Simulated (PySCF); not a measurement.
# Two-component Hartree-Fock for Md⁵⁶⁺ (mendelevium, charge +56)

Start: [Kr] 4d9; 4d3/2 filled at m_j = -3/2, -1/2, +1/2, +3/2; 4d5/2 filled at m_j = -3/2, -1/2, +1/2, +3/2, +5/2. Calculated with PySCF 2.14 in an even-tempered Gaussian basis (16 s from 9.2 bohr⁻², ratio 2.8; 14 p from 12 bohr⁻², ratio 2.8; 9 d from 12 bohr⁻², ratio 2.8; 3 f from 51 bohr⁻², ratio 3): generalised Hartree-Fock with the X2C-1e Hamiltonian and a Gaussian nucleus; one run each with spin-orbit coupling (SO) switched off, then screened by Boettger's factors.

```
spinor shell  electrons  ε, spin-free (eV)  ε, screened SO (eV)  weight of nominal j (screened SO)  rms radius, screened SO (bohr)
       1s1/2          2          -149518.2            -149371.6                              1.000                          0.0131
       2s1/2          2           -31595.2             -31547.9                              1.000                          0.0534
       2p1/2          2           -25969.0             -30601.2                              1.000                          0.0443
       2p3/2          4           -25969.0             -24451.8                              1.000                          0.0551
       3s1/2          2           -10448.2             -10432.3                              1.000                           0.136
       3p1/2          2            -8888.7             -10004.6                              1.000                           0.128
       3p3/2          4            -8888.7              -8507.2                              1.000                           0.149
       3d3/2          4            -7703.2              -7871.4                              1.000                           0.128
       3d5/2          6            -7703.2              -7582.1                              1.000                           0.133
       4s1/2          2            -4663.8              -4658.2                              1.000                           0.281
       4p1/2          2            -4098.4              -4466.5                              1.000                           0.278
       4p3/2          4            -4098.4              -3970.2                              1.000                           0.316
       4d3/2          4            -3635.9              -3690.6                              0.999                           0.297
       4d5/2          5            -3635.9              -3595.9                              0.999                           0.306
```

```
   quantity     spin-free   screened SO
E (hartree)  -33265.49171  -33432.82927
        M_J           5/2           5/2
       ⟨J²⟩         8.750         8.750
       ⟨L²⟩         6.000         6.371
       ⟨S²⟩         0.750         1.121
```

Each row is a mean over spinors that exchange with the open shell spreads, by up to 20.925 eV (4p3/2).

Breit and QED terms are absent; they matter most for the inner s and p1/2 levels.

Densities and radii are taken from the X2C orbitals without a picture-change correction, which distorts them close to the nucleus.

Without spin-orbit coupling the j labels of p, d and f shells carry no meaning; the spin-free column gives the mean over the occupied spinors of each nl shell.

Run time: the PySCF run behind this took 11 s of wall time on one thread of Arm Neoverse N1. The host was shared with other jobs, which can slow a run. Work shared with other runs, such as the integrals, isn't counted.
